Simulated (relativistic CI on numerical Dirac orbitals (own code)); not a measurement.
# Fm4+: O4,5 absorption edge

Computed with this model: Dirac-Coulomb-Breit CI, orbitals from a KLI potential per configuration, model QED (radiative potential, 1s self-energy scaled to tabulated hydrogen-like ionisation energies), multiplet model of core-to-valence dipole absorption, unscaled Slater integrals; configurations [Rn] 5f10 → [Xe] 4f14 5d9 5f11 6s2 6p6; 300 K; Lorentzian 1 eV and Gaussian 0.3 eV FWHM. Energies are those of the free ion, without screening or charge transfer. The branching ratio is the share of the lower-energy edge in the whole absorption, uncertain by about 0.02 where the edges overlap. S is read from ⟨S²⟩ = S(S + 1).

Field parameters in Wybourne normalisation. The field is a parameter set, without covalency.

Computed curve for C2v, B20 = -230, B22 = -650, B40 = 1240, B42 = 2040, B44 = 590, B60 = 740, B62 = 1240, B64 = -1940, B66 = -1100 cm⁻¹, scaled to 100 at the maximum (points under 2 are left out and the grid is thinned):

```csv
Energy (eV),Intensity
130.00,2.1
130.75,3.7
131.50,9.4
132.25,27.6
132.75,18.6
133.50,9.2
134.25,6.7
135.00,6.6
135.75,11.8
136.50,26.4
137.00,23.2
137.75,19.3
138.50,22.9
139.25,35.8
140.00,100.0
140.75,57.2
141.50,32.5
142.00,28.2
142.75,27.0
143.50,59.4
144.25,41.2
145.00,33.8
145.75,36.6
146.25,46.8
147.00,56.4
147.75,24.3
148.50,32.1
149.25,43.5
150.00,51.9
150.75,19.6
151.25,9.9
152.00,5.1
152.75,3.4
153.50,3.1
154.25,3.2
155.00,2.5
155.50,2.2
156.25,2.2
157.00,3.7
157.75,2.3
```

The ground state has S = 1.82, and the centroid lies at 143.11 eV.
